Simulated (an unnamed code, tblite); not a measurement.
Cost and result up the ladder for W(C6H5CF3)(CO)3 (C₁₀H₅F₃O₃W) (22 atoms). Charge 0, multiplicity 1. Geometry: PBE-D4/def2-SVP.

Cartesian coordinates in Å:
```
W -0.6774 0.6945 -0.2230
C 0.7021 -1.1638 0.2162
C 0.3940 -2.6315 0.0512
F 0.1029 -2.9354 -1.2337
F -0.6483 -3.0100 0.8245
F 1.4579 -3.3944 0.4117
C 0.4300 -0.4980 1.4561
C 0.8020 0.8678 1.6478
C 1.3556 1.5978 0.5518
C 1.6545 0.9484 -0.6879
C 1.2798 -0.4160 -0.8647
H -0.0550 -1.0566 2.2678
H 0.5958 1.3669 2.6031
H 1.5842 2.6657 0.6725
H 2.1008 1.5105 -1.5181
H 1.4447 -0.9127 -1.8302
C -1.4169 2.5287 -0.4934
O -1.8107 3.6191 -0.6378
C -2.4241 0.2217 0.6150
O -3.4188 -0.0882 1.1416
C -1.5065 0.2036 -1.9692
O -1.9468 -0.1180 -3.0013
```

The unnamed code on 2 threads of AMD EPYC 7R13 on a shared host and a share (18 GiB) of an NVIDIA H100 80GB HBM3; xTB runs through tblite. Times are rough, summed over both states, and most runs start from the orbitals of an earlier one. PBE-QIDH/def2-TZVP serves as the yardstick here, not as an exact answer. The other state is a doublet.

In the def2 sets W takes a core potential; there is no spin–orbit coupling. The xTB rows come from tblite. LC-ωPBE has ω = 0.4 bohr⁻¹. Correlated methods freeze 16 core orbitals; core or outer-core shells of W are correlated, in sets that lack core-valence functions. Single mean-field runs in def2-TZVP are fitted with def2-universal-jkfit.

Raw xTB energies of ions are shifted by several eV.

```csv
level,functions,wall time,vertical IE (eV),difference from PBE-QIDH/def2-TZVP (eV)
GFN1-xTB,83,-,14.08,6.06
GFN2-xTB,78,-,12.73,4.71
PBE-D4/def2-TZVP (with forces),566,20 s,7.97,-0.05
LC-ωPBE/def2-TZVP,566,21 s,7.64,-0.38
PBE-QIDH/def2-TZVP,566,24 s,8.02,0.00
r2SCAN0-D4/def2-TZVP,566,26 s,7.89,-0.13
PBE0-D4/def2-TZVP (with forces),566,27 s,7.91,-0.11
```
